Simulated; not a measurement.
Start from `Cl[SiH2][CH2][GeH3]` and change one element to get `F[SiH2][CH2][GeH3]`.

PBE0-D4/def2-TZVP geometries, multiplicity 1. Each molecule was computed in one conformer, which needn't be the lowest.

Scalar relativity is left out up to krypton.

| property | `Cl[SiH2][CH2][GeH3]` |
| --- | --- |
| LUMO energy (ωB97M-V/def2-TZVPP) / eV | 1.80 |
| size of the dipole moment (PBE/def2-TZVPP) / D | 1.49 |
| ideal-gas entropy at 298 K and 1 bar (rigid rotor, harmonic PBE0-D4/def2-TZVP) / J/(mol·K) | 372 |
| HOMO energy (PBE/def2-TZVPP) / eV | -7.30 |
| LUMO energy (PBE/def2-TZVPP) / eV | -0.83 |
| HOMO energy (B3LYP/def2-TZVPP) / eV | -8.35 |

Give the same properties after the change, and the shifts. (Estimate.)

The program gave:
| property | `F[SiH2][CH2][GeH3]` | shift |
| --- | --- | --- |
| LUMO energy (ωB97M-V/def2-TZVPP) / eV | 1.78 | -0.02 |
| size of the dipole moment (PBE/def2-TZVPP) / D | 1.37 | -0.12 |
| ideal-gas entropy at 298 K and 1 bar (rigid rotor, harmonic PBE0-D4/def2-TZVP) / J/(mol·K) | 362 | -10 |
| HOMO energy (PBE/def2-TZVPP) / eV | -7.60 | -0.30 |
| LUMO energy (PBE/def2-TZVPP) / eV | -0.80 | 0.03 |
| HOMO energy (B3LYP/def2-TZVPP) / eV | -8.68 | -0.33 |

Dipoles are sizes alone; their direction can turn. Modes under 60 cm⁻¹, often nearly free rotors, make the harmonic entropy too high.

Positive LUMOs are unbound, so they and the gaps depend on the basis.

B3LYP here is the variant with VWN-RPA as its local correlation; programs differ in this.

Wall times of runs on species here (11 atoms): PBE0-D4/def2-TZVPP single point (2 runs), 2.2 to 2.7 s each; B97M-V/def2-TZVPP single point (2 runs), 4.5 to 7 s each; wB97M-V/def2-TZVPP single point (2 runs), 7 to 10 s each; PBE0-D4/def2-TZVP relaxation (2 runs), 14 to 17 s each; PBE0-D4/def2-TZVP vibrational analysis (2 runs), 94 s to 2.2 min each. They ran on 4 threads of Intel Xeon 6975P-C (where recorded). Some hosts were shared with other jobs. The program was a development build.
